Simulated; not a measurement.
Consider the formal exchange of groups at a C–Zn bond: `[CH3][Zn][CH]=N` + CH₃NH₂ → `N=CCN` + `[CH3][ZnH]`.

Computed with an electronic-structure code on PBE0-D4/def2-TZVP structures; ΔE is electronic, products minus reactants. CCSD(T)/CBS is the MP2 limit (def2-TZVPP, def2-QZVPP) plus CCSD(T) − MP2 in def2-TZVPP, frozen cores. DFT in def2-TZVPP. Scalar relativity is left out up to krypton. One conformer a species, not always the lowest.

```
             level  ΔE (kcal/mol)
            PBE-D4           -4.4
         r2SCAN-D4           -5.2
            B2PLYP           -3.8
               PBE           -3.7
              PBE0           -5.2
     HF/def2-TZVPP           -6.5
   CCSD/def2-TZVPP           -4.7
CCSD(T)/def2-TZVPP           -4.4
```

Task: What does CCSD(T)/CBS give? (Best estimate.)

Result: Computed: -3.7 kcal/mol. The listed levels differ from it by -0.7, -1.5, -0.1, 0.0, -1.5, -2.8, -1.0, -0.7 kcal/mol.

Largest T1 diagnostic among the species: 0.015.

From PBE to PBE0 (25 % exact exchange), in def2-TZVPP and without D4, ΔE moves by −1.5 kcal/mol. The D4 term adds −1.0 kcal/mol with B3LYP and −0.5 kcal/mol with PBE0; it sums over pairs of atoms, weighted by their polarisabilities, and B3LYP, whose exchange is more repulsive, gets the larger term.

B3LYP here is the variant with VWN-RPA as its local correlation; programs differ in this.

CCSD(T)/CBS has its own doubt, a few kJ/mol, so smaller differences from it don't rank the levels.

Wall-clock times of runs on species here (6 to 10 atoms): PBE-D4/def2-TZVPP single point (4 runs), 0.9 to 2.5 s each on 2 to 4 threads; CCSD(T)/def2-TZVPP single point (2 runs), 7 to 85 s each on 2 threads. They ran on Arm Neoverse V1 or Arm Neoverse V2 (where recorded). Some hosts were shared with other jobs. The program was a development build.
